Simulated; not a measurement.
Values are calculated unless marked as measured or tabulated.
Species: Lr55+. Configuration: [Kr] 4d10 4f2.

Code: a radial shooting solver on a logarithmic mesh with Libxc functionals. Model: Dirac Kohn-Sham, relativistic LDA (MacDonald-Vosko exchange, VWN5 correlation), spin-unpolarised, spherical densities, finite nucleus; open shells fill j = l - 1/2 first; Fermi nuclear charge, rms radius 5.95 fm (estimated from 0.836 A^(1/3) + 0.57 fm).

Energy parts (Ry):
| part | energy |
|---|---|
| total | -70864.0902 |
| kinetic | 93959.4173 |
| electron-nucleus | -178898.0977 |
| Hartree | 14778.8056 |
| exchange-correlation | -704.2154 |

Orbitals (lengths in bohr, moments of r in powers of bohr; r(max) is where P^2 peaks):
orbital  occ.  eigenvalue (Ry)      <r^2>    r(max)      <r>  small-component weight
1s1/2       2        -11375.19  0.0001892  0.006544  0.01150                1.65e-01
2s1/2       2        -2389.468   0.002728   0.04069  0.04730                4.00e-02
2p1/2       2        -2324.000   0.001821   0.02791  0.03757                4.03e-02
2p3/2       4        -1830.842   0.002970   0.03834  0.04933                3.23e-02
3s1/2       2        -773.7264    0.01754    0.1154   0.1232                1.41e-02
3p1/2       2        -743.4277    0.01551    0.1059   0.1148                1.41e-02
3p3/2       4        -624.5425    0.02123    0.1260   0.1351                1.18e-02
3d3/2       4        -577.9530    0.01565   0.09584   0.1156                1.16e-02
3d5/2       6        -555.4182    0.01712    0.1010   0.1214                1.11e-02
4s1/2       2        -339.2235    0.07269    0.2486   0.2535                5.99e-03
4p1/2       2        -325.2459    0.07042    0.2427   0.2485                5.92e-03
4p3/2       4        -287.4657    0.08940    0.2762   0.2806                5.10e-03
4d3/2       4        -266.1259    0.08269    0.2597   0.2683                4.92e-03
4d5/2       6        -259.0027    0.08776    0.2684   0.2768                4.74e-03
4f5/2       2        -233.2117    0.07047    0.2149   0.2494                4.41e-03
4f7/2       0        -230.9539    0.07246    0.2183   0.2531                4.34e-03
5s1/2       0        -187.9327     0.2222    0.4558   0.4455                3.06e-03
5p1/2       0        -181.1911     0.2231    0.4556   0.4455                3.00e-03
5p3/2       0        -165.5414     0.2672    0.5030   0.4878                2.70e-03

The highest occupied level is 4f5/2 at -3173.0 eV. For comparison, the ionisation energy in NIST's Atomic Spectra Database is 3150 eV (theoretical). In exact Kohn-Sham theory the highest level is minus the ionisation energy, but local and semilocal functionals leave it too shallow, through self-interaction and a potential that decays too fast; potentials with the right tail come closer. The density falls to 0.001 e/bohr^3 at r = 0.80 bohr.

Beside tabulated values, note that spin-unpolarised runs miss the spin-polarisation part of the exchange energy of open shells.

The calculation behind this took 0.11 s on one thread (processor not recorded).
